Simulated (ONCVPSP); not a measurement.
**Plane-wave convergence, ONCV potential for Np**

```json
{
  "Element": "Np (Z = 93)",
  "Generator": "ONCVPSP 4.0.1",
  "Type": "optimised norm-conserving Vanderbilt (ONCV)",
  "Functional": "PBE",
  "Relativity": "scalar-relativistic",
  "Frozen core": "[Xe] 4f14 5d10",
  "Valence charge": "15",
  "Reference configuration": "5f4 6s2 6p6 6d1 7s1 (charge +1)",
  "Partial waves": "6s+7s: rc 2.70 bohr, ncon 4, nbas 9, qcut 4.9 1/bohr, 2 projectors; 6p: rc 2.30 bohr, ncon 4, nbas 7, qcut 5.7 1/bohr, 2 projectors, debl 1.4 Ha; 6d: rc 4.00 bohr, ncon 4, nbas 8, qcut 3.7 1/bohr, 1 projector; 5f: rc 1.65 bohr, ncon 4, nbas 9, qcut 10.8 1/bohr, 2 projectors, debl 0.8 Ha",
  "Local potential": "polynomial inside 1.35 bohr (lpopt 5, dvloc0 -1 Ha)",
  "Core correction": "Teter function, fcfact 2.75, rcfact 1.45"
}
```

Problem. For each optimised wave give the share of its norm inside rc, the residual kinetic energy above qcut (Ha) and the cutoffs (Ha) for errors of 10, 1, 0.1 and 0.01 mHa per electron.

Solution.

```tsv
wave	norm inside rc	residual KE	10 mHa	1 mHa	0.1 mHa	0.01 mHa
6s	0.989	3.0e-07	2.8	6.9	8.8	10.3
7s	0.188	1.9e-06	2.7	7.3	9.3	11.1
6p	0.827	4.0e-06	7.7	11.2	13.6	15.8
p projector 2	0.057	6.2e-06	3.9	10.5	13.5	16.2
6d	0.841	6.2e-07	3.3	4.5	5.3	6.1
5f	0.729	4.4e-07	36.3	43.1	48.7	52.9
f projector 2	0.083	1.9e-07	31.2	39.7	46.4	51.5
```

The occupied waves need 43 Ha and 49 Ha for 1 and 0.1 mHa. Note: ghosts flagged at negative energy: s at -97.8 eV; GHOST(+) flagged for d at 17.5 eV, p at 31.4 eV. A true bound ghost makes a file unfit for plane-wave use.

The ONCVPSP run behind this took 6.7 s (wall time) on one thread (processor not recorded).
